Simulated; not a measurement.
Isolated molecules relaxed with PBE0-D4/def2-TZVP; ΔE leaves out vibrations. CCSD(T)/CBS adds triple-zeta CCSD(T) − MP2 to the extrapolated MP2 energy (def2 sets, frozen cores). DFT in def2-TZVPP. For Se outer-core shells are correlated without core-valence functions, which leaves a few kJ/mol of doubt a bond. Scalar relativity is left out up to krypton. One conformer a species, not always the lowest. Close contacts that the SMILES don't draw, and that count in the energies: H···Al 2.01 Å in `[AlH2][S][AlH][SiH3]`.

`C[Se][BH][AlH2]` + `[SiH3][AlH][SH]` → `[AlH2][S][AlH][SiH3]` + `B[Se]C`  (cleavage of the Al–B bond)

`C[Se][BH][AlH2]`:

```xyz
10

C    -0.355    0.112   -1.697
Se    1.503   -0.027   -1.105
B     1.361   -0.120    0.776
Al   -0.474   -0.071    1.812
H    -0.356    0.182   -2.784
H    -0.905   -0.778   -1.395
H    -0.807    1.011   -1.280
H     2.446   -0.210    1.278
H    -1.282   -1.407    2.131
H    -1.133    1.308    2.263
```

`[SiH3][AlH][SH]`:

Z-matrix (Å, degrees):
```
Si
Al 1 2.447
H 1 1.491 2 110.7
H 1 1.489 2 111.9 3 120.5
H 1 1.491 2 110.9 3 -118.9
S 2 2.185 1 116.7 3 -117.9
H 2 1.585 1 125.6 3 61.9
H 6 1.344 2 94.3 1 179.7
```

`[AlH2][S][AlH][SiH3]`:

```xyz
10

Al   -0.233   -1.529   -0.779
S     1.107   -0.330   -2.110
Al    1.391    1.088   -0.517
Si   -0.520    0.822    1.011
H     0.454   -2.101    0.535
H    -1.534   -2.155   -1.421
H     2.522    2.186   -0.437
H    -0.354    0.329    2.401
H    -1.348   -0.266    0.311
H    -1.486    1.957    1.006
```

`B[Se]C`:

Z-matrix (Å, degrees):
```
C
Se 1 1.951
H 1 1.088 2 108.8
H 1 1.088 2 108.8 3 -119.5
H 1 1.087 2 108.9 3 120.3
B 2 1.884 1 102.6 3 -120.5
H 6 1.192 2 116.3 1 180.0
H 6 1.193 2 120.5 1 0.0
```

CCSD(T)/CBS gives -1.54 eV.

(1) Another level gave -1.58 eV. Which?
A. ωB97M-V/def2-TZVPP
B. PBE/def2-TZVPP
C. ωB97X-V/def2-TZVPP
D. HF/def2-TZVPP

Largest T1 diagnostic among the species: 0.014.

## Answers

(1) A. ωB97M-V -1.58, ωB97X-V -1.50, PBE -1.44, HF/def2-TZVPP -1.38 eV.

The D4 term adds −0.07 eV with B3LYP and −0.04 eV with PBE0; it sums over pairs of atoms, weighted by their polarisabilities, and B3LYP, whose exchange is more repulsive, gets the larger term. From PBE to PBE0 (25 % exact exchange), in def2-TZVPP and without D4, ΔE moves by −0.06 eV.

B3LYP here is the variant with VWN-RPA as its local correlation; programs differ in this.

CCSD(T)/CBS has its own doubt, a few kJ/mol and more with outer-core shells, so smaller differences from it don't rank the levels.

Wall times of runs on species here (8 to 10 atoms): PBE0-D4/def2-TZVPP single point (4 runs), 2.2 to 8.5 s each on 2 to 4 threads; wB97X-V/def2-TZVPP single point (4 runs), 4.7 to 20 s each on 2 to 4 threads; B97M-V/def2-TZVPP single point (3 runs), 8.5 to 20 s each on 2 threads; CCSD(T)/def2-TZVPP single point (4 runs), 6 s to 10 min each on 2 to 4 threads, plus one NVIDIA H100 GPU for one of the runs; PBE0-D4/def2-TZVP relaxation (4 runs), 15 s to 2.3 min each on 2 to 4 threads; PBE0-D4/def2-TZVP vibrational analysis (3 runs), 68 s to 4.4 min each on 2 threads. They ran on various Arm Neoverse and Intel Xeon processors (where recorded). Some hosts and some GPUs were shared with other jobs. The program was a development build.
